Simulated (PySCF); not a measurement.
Spinor energies of Md⁷¹⁺ (mendelevium, charge +71)

Start: [Ar] 3d10 4s2. Calculated with PySCF 2.14 in an even-tempered Gaussian basis (15 s from 15 bohr⁻², ratio 2.8; 14 p from 19 bohr⁻², ratio 2.8; 8 d from 34 bohr⁻², ratio 2.8; 4 f from 75 bohr⁻², ratio 3): generalised Hartree-Fock with the X2C-1e Hamiltonian and a Gaussian nucleus; one run each with spin-orbit coupling (SO) switched off, then screened by Boettger's factors.

| spinor shell | electrons | ε, spin-free (eV) | ε, screened SO (eV) | weight of nominal j (screened SO) | rms radius, screened SO (bohr) |
| --- | --- | --- | --- | --- | --- |
| 1s1/2 | 2 | -151454.9 | -151317.8 | 1.000 | 0.0131 |
| 2s1/2 | 2 | -33432.0 | -33390.6 | 1.000 | 0.0533 |
| 2p1/2 | 2 | -27804.1 | -32464.8 | 1.000 | 0.0442 |
| 2p3/2 | 4 | -27804.1 | -26284.4 | 1.000 | 0.0549 |
| 3s1/2 | 2 | -12060.5 | -12049.0 | 1.000 | 0.135 |
| 3p1/2 | 2 | -10491.1 | -11642.4 | 1.000 | 0.127 |
| 3p3/2 | 4 | -10491.1 | -10103.3 | 1.000 | 0.146 |
| 3d3/2 | 4 | -9337.7 | -9516.1 | 1.000 | 0.126 |
| 3d5/2 | 6 | -9337.7 | -9217.2 | 1.000 | 0.131 |
| 4s1/2 | 2 | -5904.8 | -5902.2 | 1.000 | 0.277 |

```json
{"quantity": "E (hartree)", "spin-free": "-30839.71954", "screened SO": "-30997.22133"}
{"quantity": "M_J", "spin-free": "0", "screened SO": "0"}
{"quantity": "⟨J²⟩", "spin-free": "0.000", "screened SO": "0.000"}
{"quantity": "⟨L²⟩", "spin-free": "0.000", "screened SO": "0.271"}
{"quantity": "⟨S²⟩", "spin-free": "0.000", "screened SO": "0.271"}
```

Breit and QED terms are absent; they matter most for the inner s and p1/2 levels.

Densities and radii are taken from the X2C orbitals without a picture-change correction, which distorts them close to the nucleus.

Without spin-orbit coupling the j labels of p, d and f shells carry no meaning; the spin-free column gives the mean over the occupied spinors of each nl shell.
